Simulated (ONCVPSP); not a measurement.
## hydrogen: ONCV pseudisation with PBE, scalar-relativistic reference atom.

ONCVPSP 4.0.1 was run on this input:

```
# ATOM AND REFERENCE CONFIGURATION
# atsym  z   nc   nv     iexc    psfile
  H 1.00    0    1        4      upf
#
#   n    l    f
    1    0    1.00
#
# PSEUDOPOTENTIAL AND OPTIMIZATION
# lmax
    1
#
#   l,   rc,      ep,       ncon, nbas, qcut
    0    0.85    0.00    4    7    7.90
    1    0.70    0.10    4    9   12.00
#
# LOCAL POTENTIAL
# lloc, lpopt,  rc(5),   dvloc0
    1    5    0.70    0.00
#
# VANDERBILT-KLEINMAN-BYLANDER PROJECTORs
# l, nproj, debl
    0    2    3.70
    1    0    2.90
#
# MODEL CORE CHARGE
# icmod, fcfact, rcfact
    0    0.00    0.00
#
# LOG DERIVATIVE ANALYSIS
# epsh1, epsh2, depsh
   -2.00    5.00    0.02
#
# OUTPUT GRID
# rlmax, drl
    6.00    0.01
#
# TEST CONFIGURATIONS
# ncnf
    1
# nvcnf
#   n    l    f
    1
    1    0    0.50
#
```

Command:

```bash
oncvpsp.x < H.dat > H.out
```

Output (shortened: citation, most of the input echo, consistency checks and plot data are left out):

```
ONCVPSP  (Optimized Norm-Conservinng Vanderbilt PSeudopotential)
scalar-relativistic version 4.0.1

#   n    l    f        energy (Ha)
    1    0    1.00    -2.3860194E-01

Reference configufation results
  iterations    22
  all-electron total energy (Ha)   -4.58934602D-01

Begin loop to  construct optimized pseudo wave functions
and semi-local pseudopoentials for all angular momenta

   Wellstate for l =  0  n =  3
     eigenvalue =   3.4614
     asymptotic potential =   3.9614
     half-point radius =  2.4243

Calculating optimized projector #   1

 for l=   0

    Fraction of norm inside rc  0.222009
    Optimizing pswf for qcut=   7.90 a_B^-1,  ecut=  31.23 Ha
    Residual kinetic energy error=  1.70D-04 Ha

    Energy error per electron        Cutoff
         Ha          eV             Ha
         0.01000     0.27211        9.96
         0.00100     0.02721       21.93
         0.00010     0.00272       35.47
         0.00001     0.00027      144.02

Calculating optimized projector #   2

 for l=   0

    Fraction of norm inside rc  0.084056
    Optimizing pswf for qcut=   7.90 a_B^-1,  ecut=  31.23 Ha
    Residual kinetic energy error=  4.77D-04 Ha

    Energy error per electron        Cutoff
         Ha          eV             Ha
         0.01000     0.27211       14.02
         0.00100     0.02721       27.34
         0.00010     0.00272       39.76
         0.00001     0.00027       91.33

   Wellstate for l =  1  n =  2
     eigenvalue =   0.1000
     asymptotic potential =   0.6000
     half-point radius =  9.9590

Calculating optimized projector #   1

 for l=   1

    Fraction of norm inside rc  0.000820
    Optimizing pswf for qcut=  12.02 a_B^-1,  ecut=  72.25 Ha
    Residual kinetic energy error=  7.05D-09 Ha

    Energy error per electron        Cutoff
         Ha          eV             Ha
         0.01000     0.27211        0.58
         0.00100     0.02721        1.95
         0.00010     0.00272        5.51
         0.00001     0.00027       13.97

Construct Vanderbilt / Kleinmman-Bylander projectors

B matrix Hermiticity error, ll=   0
   1   2   -7.6995E-05

  Orthonormal projector coefficients -2.4613E+00 -8.0237E-01

Pseudoatom total energy   -0.458804

Diagnostic tests using Vanderbilt-Kleinman-Bylander pseudopotentials
  1 or more projectors used as specified by nproj input data

   l    rcore       rmatch      e in        delta e   norm test  slope test

   0   0.8532584   0.8791652  -0.2386019  -0.0000034   1.0000081   1.0000071
   0   0.8532584   0.8791652   3.4613981  -0.0000074   1.0001255   1.0001255

   1   0.7004018   0.7216675   0.1000000   0.0000071   1.0000002   1.0000002

 Testing for bound ghosts
   n   l    E NL Schr. Eq   E Basis Diag.   E Cutoff

   1   0       -0.238605       -0.069021    256.02

 Testing for highly-localized positive-energy ghosts
       l    <radius>/rc     E Basis Diag.   E Cutoff

Test configuration 0

   n   l     f        eae           eps        diff
   1   0  1.0000   -0.23860194   -0.23860533   -3.39D-06

    Total energies and differences
      AE_ref= -4.58934602D-01  AE_tst= -4.58934602D-01  dif=  0.00D+00
      PS_ref= -4.58803584D-01  PS_tst= -4.58803584D-01  dif= -2.83D-15
      PSP excitation error=  2.83D-15

Test configuration 1

   n   l     f        eae           eps        diff
   1   0  0.5000   -0.46601318   -0.46593120    8.20D-05

    Total energies and differences
      AE_ref= -4.58934602D-01  AE_tst= -2.83946893D-01  dif=  1.75D-01
      PS_ref= -4.58803584D-01  PS_tst= -2.83829994D-01  dif=  1.75D-01
      PSP excitation error=  1.41D-05
```

The run took about 1.8 s on one core of a shared server CPU.
